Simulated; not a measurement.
U74+, 18 electrons, occupied as [Ar] (the NIST ground configuration). Calculated with a radial shooting solver on a logarithmic mesh with Libxc functionals: scalar-relativistic Kohn-Sham, LB94 model potential, spin-polarised, spherical densities, finite nucleus; Fermi nuclear charge, rms radius 5.8571 fm.

Normalised radial functions P(r) = r R(r), r in bohr:

r	2s	3s
0.001598	1.5616	0.7945
0.0022	1.8467	0.9369
0.00303	2.1202	1.0708
0.004173	2.3296	1.1676
0.005747	2.3912	1.1821
0.007978	2.1775	1.0450
0.01099	1.5609	0.6910
0.01513	0.4423	0.0752
0.02083	-1.1334	-0.7487
0.02869	-2.8525	-1.5374
0.03951	-4.1071	-1.8208
0.05441	-4.2562	-1.0896
0.07554	-3.1437	0.7277
0.104	-1.5695	2.5465
0.1433	-0.4712	2.9967
0.1973	-0.0717	1.8953
0.2717	-0.0043	0.6137
0.3741	-0.0001	0.0852

2s: eigenvalue -28067 eV, 1 radial node at r = 0.0167 bohr, <r> = 0.0568 bohr, 90 % of the charge inside 0.0886 bohr. 3s: eigenvalue -11028.0 eV, 2 radial nodes at r = 0.0156, 0.0672 bohr, <r> = 0.140 bohr, 90 % of the charge inside 0.204 bohr.

The calculation behind this needed 0.12 s on one thread (processor not recorded).
